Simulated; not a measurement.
Stepwise reaction of `[CH3][Ge]([OH])([OH])[OH]` with hydrogen fluoride, as a gas-phase model of exchange steps in deposition or etching. ΔE in kJ/mol; ΔG adds harmonic PBE0-D4 terms to CCSD(T)/CBS, at 1 bar.

Gas-phase electronic energies from the program, PBE0-D4/def2-TZVP geometries. CBS: MP2 limit from def2 TZ/QZ plus the TZ coupled-cluster correction, frozen cores. This one scheme is used for every species. Functionals use def2-TZVPP. B3LYP here is the variant with VWN-RPA as its local correlation; programs differ in this. For Ge outer-core shells are correlated without core-valence functions, which leaves a few kJ/mol of doubt a bond. Scalar relativity is left out up to krypton. Each species was taken in one conformer, which may not be the lowest.

```json
{"step": "2", "reaction": "`[CH3][Ge]([OH])([OH])[F]` + H–F → `[CH3][Ge]([OH])([F])[F]` + H₂O", "PBE-D4": "-31.1", "B3LYP-D4": "-32.7", "ωB97M-V": "-32.3", "CCSD(T)/CBS": "-28.0", "ΔG(400 K)": "-28.4"}
{"step": "3", "reaction": "`[CH3][Ge]([OH])([F])[F]` + H–F → `[CH3][Ge]([F])([F])[F]` + H₂O", "PBE-D4": "-22.5", "B3LYP-D4": "-23.4", "ωB97M-V": "-23.2", "CCSD(T)/CBS": "-19.5", "ΔG(400 K)": "-16.2"}
```

Task: Give the row of step 1, `[CH3][Ge]([OH])([OH])[OH]` + H–F → `[CH3][Ge]([OH])([OH])[F]` + H₂O. (An estimate is asked.)

Result: Computed: 
| step | reaction | PBE-D4 | B3LYP-D4 | ωB97M-V | CCSD(T)/CBS | ΔG(400 K) |
| --- | --- | --- | --- | --- | --- | --- |
| 1 | `[CH3][Ge]([OH])([OH])[OH]` + H–F → `[CH3][Ge]([OH])([OH])[F]` + H₂O | -35.6 | -37.6 | -37.0 | -32.6 | -36.3 |

Task: By hand: ΔE of the 3 steps together at CCSD(T)/CBS.

Result: (-32.6) + (-28.0) + (-19.5) = -80.1 kJ/mol, or -26.7 kJ/mol a step.

In ΔE each step is higher than the one before. All are downhill at CCSD(T)/CBS. ΔG lies between -36.3 and -16.2 kJ/mol a step. PBE-D4 differs from CCSD(T)/CBS by -3.1 to -3.0 kJ/mol a step. Isolated molecules leave out the surface, adducts and barriers. Largest T1 diagnostic: 0.012.

Wall times of runs on species here (2 to 11 atoms): PBE-D4/def2-TZVPP single point (6 runs), 0.2 to 2.4 s each; PBE0-D4/def2-TZVPP single point (6 runs), 0.15 to 3.7 s each; B97M-V/def2-TZVPP single point (6 runs), 0.45 to 8.5 s each; wB97M-V/def2-TZVPP single point (6 runs), 0.55 to 11 s each; CCSD(T)/def2-TZVPP single point (6 runs), 0.25 s to 4.3 min each; PBE0-D4/def2-TZVP vibrational analysis (6 runs), 0.8 s to 3.3 min each. They ran on 2 to 4 threads of various AMD EPYC and Intel Xeon processors (where recorded). Some hosts were shared, so the times are rough. The program was a development build.
